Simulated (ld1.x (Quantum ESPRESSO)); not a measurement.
# Building the PAW potential for Cl (Z = 17) (LDA (PZ), non-relativistic).

chlorine (Cl), PAW, made with ld1.x (Quantum ESPRESSO) 7.5 (LDA (PZ), non-relativistic). Core [Ne], reference 3s1 3p6. Waves: 3s (bound): rcut 0.95, rcutus 1.25 bohr; 3s channel at -0.85 Ry: rcut 0.95, rcutus 1.25 bohr; 3p (bound): rcut 1.00, rcutus 1.30 bohr; 3p channel at 0.05 Ry: rcut 1.00, rcutus 1.30 bohr. Local part: all-electron potential smoothed inside 1.10 bohr (lloc = -1). Core correction: Bessel-smoothed model core, default radius (core density twice the valence density). Augmentation charge: GAUSS, radius 1.00 bohr.

All-electron outer shells of the reference configuration (LDA (PZ), non-relativistic, ld1.x):

```
shell  level (eV)  outermost node (bohr)  outermost maximum (bohr)
   2p     -192.83                      –                      0.30
   3s      -21.17                   0.56                      1.27
   3p       -9.24                   0.53                      1.41
```

(1) Is a potential produced?

Answers

(1) No. ld1.x (Quantum ESPRESSO) 7.5 stopped with "new_paw_hamiltonian: negative rho": the spherical valence density built from the smooth waves and the augmentation charge turned negative at some radius.

Cost: the calculation behind this lasted 0.08 s of wall time on one thread (processor not recorded).
